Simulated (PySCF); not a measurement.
## Interval between two levels of Po⁺ by level of theory

Po⁺ [Xe] 4f14 5d10 6s2 6p3 [4S3/2, M_J = 3/2] → Po⁺ [Xe] 4f14 5d10 6s1 6p4 [4P5/2, M_J = 5/2], as a difference of total energies. Computed with PySCF 2.14 in x2c-SVPall-2c with one added diffuse shell each of s, p type (8s12p7d2f, 93 functions), with the two-component X2C-1e Hamiltonian. Correlated levels: [Kr] 4d10 4f14 frozen; the 22 highest virtual spinors dropped. "Screened" scales the spin-orbit matrix elements by Boettger's factors to mimic the two-electron term; Breit and QED terms are absent.

```json
{"method": "GHF (spin-free)", "interval between two levels (cm⁻¹)": "93759"}
{"method": "GMP2 (spin-free)", "interval between two levels (cm⁻¹)": "97327"}
{"method": "GHF (screened spin-orbit)", "interval between two levels (cm⁻¹)": "91403"}
{"method": "GMP2 (screened spin-orbit)", "interval between two levels (cm⁻¹)": "94285"}
```

The labels give the starting determinants; with spin-orbit coupling the two ends relaxed to ⟨J²⟩ = 3.77, ⟨L²⟩ = 1.16, ⟨S²⟩ = 2.87 and ⟨J²⟩ = 8.77, ⟨L²⟩ = 2.53, ⟨S²⟩ = 3.76.
